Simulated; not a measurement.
Ionisation ladder of europium, from Eu I to Eu XXII. Each ion is in the ground configuration listed by NIST, and IE = E(next ion) - E(this ion). Method: Dirac Kohn-Sham, PBE, spin-unpolarised, spherical densities, finite nucleus; open shells fill j = l - 1/2 first; Fermi nuclear charge, rms radius 5.1115 fm; computed with a radial shooting solver on a logarithmic mesh with Libxc functionals.

| species | configuration | E (hartree) | IE, Delta-SCF (eV) | -e(HOMO) (eV) | HOMO | <r> HOMO (bohr) | IE, NIST (eV) | kind | error (eV) |
|---|---|---|---|---|---|---|---|---|---|
| Eu I | [Xe] 4f7 6s2 | -10851.4567 | 6.015 | 2.264 | 4f7/2 | 0.995 | 5.670 | exp. | +0.344 |
| Eu II | [Xe] 4f7 6s1 | -10851.2356 | 11.225 | 8.442 | 4f7/2 | 0.981 | 11.24 | semi-emp. | -0.015 |
| Eu III | [Xe] 4f7 | -10850.8231 | 23.865 | 15.683 | 4f7/2 | 0.968 | 24.84 | semi-emp. | -0.975 |
| Eu IV | [Xe] 4f6 | -10849.9461 | 42.901 | 33.241 | 4f5/2 | 0.874 | 42.9 | semi-emp. | -0.039 |
| Eu V | [Xe] 4f5 | -10848.3695 | 71.640 | 52.962 | 4f5/2 | 0.820 | - |  | - |
| Eu VI | [Kr] 4d10 4f5 5s2 5p5 | -10845.7368 | 86.081 | 68.933 | 4f5/2 | 0.807 | 89 | theory | -2.919 |
| Eu VII | [Kr] 4d10 4f5 5s2 5p4 | -10842.5733 | 100.99 | 85.621 | 4f5/2 | 0.794 | 105 | theory | -4.0 |
| Eu VIII | [Kr] 4d10 4f5 5s2 5p3 | -10838.8622 | 116.31 | 102.98 | 4f5/2 | 0.782 | 120 | theory | -3.7 |
| Eu IX | [Kr] 4d10 4f5 5s2 5p2 | -10834.5879 | 138.11 | 120.96 | 4f5/2 | 0.770 | 144 | theory | -5.9 |
| Eu X | [Kr] 4d10 4f5 5s2 5p1 | -10829.5126 | 154.79 | 140.05 | 4f5/2 | 0.758 | 161 | theory | -6.2 |
| Eu XI | [Kr] 4d10 4f5 5s2 | -10823.8242 | 173.38 | 159.72 | 4f5/2 | 0.747 | 183 | theory | -9.6 |
| Eu XII | [Kr] 4d10 4f4 5s2 | -10817.4525 | 201.78 | 187.32 | 4f5/2 | 0.719 | 213 | theory | -11.2 |
| Eu XIII | [Kr] 4d10 4f3 5s2 | -10810.0372 | 231.71 | 216.50 | 4f5/2 | 0.695 | 243 | theory | -11.3 |
| Eu XIV | [Kr] 4d10 4f2 5s2 | -10801.5222 | 261.60 | 247.16 | 4f5/2 | 0.673 | 263 | theory | -1.4 |
| Eu XV | [Kr] 4d10 4f2 5s1 | -10791.9086 | 281.48 | 270.53 | 4f5/2 | 0.665 | 281 | theory | +0.5 |
| Eu XVI | [Kr] 4d10 4f2 | -10781.5644 | 311.01 | 294.38 | 4f5/2 | 0.658 | 311 | theory | 0.0 |
| Eu XVII | [Kr] 4d10 4f1 | -10770.1350 | 345.15 | 327.86 | 4f5/2 | 0.639 | 344.4 | semi-emp. | +0.8 |
| Eu XVIII | [Kr] 4d10 | -10757.4509 | 519.15 | 501.05 | 4d5/2 | 0.605 | 518 | theory | +1.2 |
| Eu XIX | [Kr] 4d9 | -10738.3724 | 555.80 | 537.36 | 4d5/2 | 0.597 | 553 | theory | +2.8 |
| Eu XX | [Kr] 4d8 | -10717.9471 | 593.11 | 574.35 | 4d5/2 | 0.590 | 590 | theory | +3.1 |
| Eu XXI | [Kr] 4d7 | -10696.1506 | 631.07 | 611.99 | 4d5/2 | 0.583 | 630 | theory | +1.1 |
| Eu XXII | [Kr] 4d6 | -10672.9590 | 669.67 | 650.27 | 4d5/2 | 0.577 | 667 | theory | +2.7 |

Reference values: NIST Atomic Spectra Database (exp. = measured, semi-emp. = semi-empirical, theory = theoretical value adopted there). Errors are taken from the NIST values before rounding. The ionisation energy per charge of the ion left behind rises most, in proportion, at Eu XVIII ([Kr] 4d10), from 20.303 to 28.842 eV. Against the entries that are not theoretical the mean signed error is +0.4 % and the largest +6.1 %. Spin polarisation and multiplet splitting are left out, so open shells lie too high by an amount that depends on their filling.

Beside tabulated values, note that spin-unpolarised runs miss the spin-polarisation part of the exchange energy of open shells. No tabulated value is given for the 4+ ions of Nd, Pm and Eu to Yb, where it belongs to another shell than the one emptied here.

Timing: 23 timed runs behind this took 0.11 to 0.19 s of wall time each (median 0.14 s), on one thread (processor not recorded).
